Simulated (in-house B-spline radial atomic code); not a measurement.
Ionisation energies with and without relativity, with size and susceptibility from the Dirac run. Dirac energy differences include first-order Breit, QED and recoil terms. NIST's values go from ground level to ground level; the uncertainty of those that are theory runs from under 0.1 % in few-electron ions to several per cent in heavy many-electron ones. Computed with a radial B-spline atomic code at the basis-set limit: non-relativistic Hartree-Fock and Dirac-Hartree-Fock, averages of the configuration (point nuclei without relativity, finite nuclei with it).

```tsv
ion	configuration	configuration after	ionisation non-relativistic (eV)	ionisation Dirac Breit and QED (eV)	tabulated value (eV)	tabulated kind	radius at density 0.001 (bohr)	diamagnetic susceptibility (10⁻⁶ cm³/mol)
Ne5+	[He] 2s2 2p1	[He] 2s2	157.82	157.84	157.934	measured	1.86	-1.4843
Cr5+	[Ar] 3d1	[Ne] 3s2 3p6	?	?	?	measured	?	?
Ga5+	[Ar] 3d8	[Ar] 3d7	113.64	112.98	112.7	tabulated theory	2.183	-7.3277
Br5+	[Ar] 3d10 4s2	[Ar] 3d10 4s1	84.06	85.28	87.39	measured	2.779	-9.7259
No5+	[Rn] 5f11	[Rn] 5f10	?	?	?	tabulated theory	?	?
Sg5+	[Rn] 5f14 6d1	[Rn] 5f14	59.56	57.06	59.3	semi-empirical	3.103	-32.463
```

Q: Fill in the row of Cr5+.

A: ionisation non-relativistic (eV): 89.87; ionisation Dirac Breit and QED (eV): 89.53; tabulated value (eV): 90.6349; radius at density 0.001 (bohr): 2.336; diamagnetic susceptibility (10⁻⁶ cm³/mol): -7.2041.

Q: Fill in the row of No5+.

A: ionisation non-relativistic (eV): 91.90; ionisation Dirac Breit and QED (eV): 79.20; tabulated value (eV): 74; radius at density 0.001 (bohr): 2.988; diamagnetic susceptibility (10⁻⁶ cm³/mol): -32.177.

Cost: 24 timed runs behind this took 0.03 to 2.1 s of wall time each (median 0.21 s), on one thread (processor not recorded).
